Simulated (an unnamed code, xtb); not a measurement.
Relative energy of two structures of C5H10BNO

Structure I: a singlet given by its coordinates. Structure II: `CB1NC(=O)C[C@@H]1C`, a singlet. Both are isolated molecules in the gas phase, relaxed with B3LYP/def2-SVP; the shapes shown needn't be the lowest conformers.

I (Å):

```xyz
18

C     1.4829    0.5551    0.1847
C     0.4478    1.2181    1.0441
C    -0.2032    2.3416    0.7305
C     1.1768   -0.8958   -0.2002
C     2.2892   -1.6087   -0.9411
B    -1.2033   -1.5663    0.5681
N     0.0918   -1.4675    0.0670
O    -1.4109   -1.9923    1.8581
H     1.6434    1.1289   -0.7462
H     2.4626    0.5550    0.7011
H     0.2308    0.7233    1.9984
H    -0.0259    2.8649   -0.2156
H    -0.9400    2.7829    1.4075
H    -2.1353   -1.3461   -0.1778
H    -2.3475   -2.1048    2.0518
H     2.5959   -1.0355   -1.8325
H     1.9650   -2.6121   -1.2457
H     3.1814   -1.6975   -0.2977
```

Close contacts (Å): C1–C2 1.50, C1–C4 1.53, C2–C3 1.34, C4–C5 1.51, C4–N7 1.26, B6–N7 1.39, B6–O8 1.37, C1–H9 1.11, C1–H10 1.11, C2–H11 1.10, C3–H12 1.10, C3–H13 1.09, C5–H16 1.10, C5–H17 1.10, C5–H18 1.10, B6–H14 1.21, O8–H15 0.96.

II (Å):

```xyz
18

C     0.8698    1.3640   -1.8916
C    -1.2721   -1.0839    0.2145
C    -0.0505   -1.0857    1.1313
C     1.0735   -0.3125    0.4021
C     1.8835    0.6430    1.2885
B     0.3122    0.3342   -0.8452
N    -0.9997   -0.2156   -0.8544
O    -2.3062   -1.6898    0.3593
H     0.2017    1.5505   -2.7472
H     1.8508    1.0419   -2.2821
H     1.0529    2.3340   -1.3936
H    -1.7444   -0.0788   -1.5325
H    -0.3502   -0.5814    2.0672
H     0.1945   -2.1226    1.4096
H     1.7806   -1.0464   -0.0357
H     2.3811    0.1124    2.1178
H     1.2403    1.4195    1.7373
H     2.6675    1.1601    0.7118
```

**Question.** Estimate which is lower in electronic energy at CCSD(T)/def2-SVP + ΔMP2/def2-TZVPP, and by roughly how much.

**Answer.** The CCSD(T)/def2-SVP + ΔMP2/def2-TZVPP calculation puts structure II lower, by 22.4 kcal/mol.

How the difference moves with the method:

```
                             level        geometry  E(II) − E(I) (kcal/mol)  departure from the last row (kcal/mol)  job, with rough time for the two
                    B3LYP/def2-SVP  B3LYP/def2-SVP                     −23.0                                    −0.7                optimisation, 86 s
                       HF/def2-SVP  B3LYP/def2-SVP                     −25.1                                    −2.7           part of the CCSD(T) run
                      MP2/def2-SVP  B3LYP/def2-SVP                     −26.7                                    −4.4           part of the CCSD(T) run
                  CCSD(T)/def2-SVP  B3LYP/def2-SVP                     −24.0                                    −1.6                      single point
CCSD(T)/def2-SVP + ΔMP2/def2-TZVPP  B3LYP/def2-SVP                     −22.4                                                     single point, 2.5 min
```

The levels shown agree on the order. The largest departure from CCSD(T)/def2-SVP + ΔMP2/def2-TZVPP is that of MP2/def2-SVP, 4.4 kcal/mol. Levels run at GFN2-xTB geometries aren't shown. The last row adds to CCSD(T) the change of the MP2 difference between the two basis sets, here +1.6 kcal/mol.

With thermal terms from frequencies at re-optimised GFN2-xTB minima (ideal gas, soft modes damped towards free rotors, one conformer each, 298.15 K, 1 atm): on the last row, ΔE + ΔZPE = −19.0, ΔH = −19.9, ΔG = −17.7 kcal/mol.

The correlated steps freeze 8 core orbitals. Mirror images aren't counted in ΔG. Programs: unnamed code, xtb 6.7.1; the last row on 4 threads of Arm Neoverse V2 on a shared host.
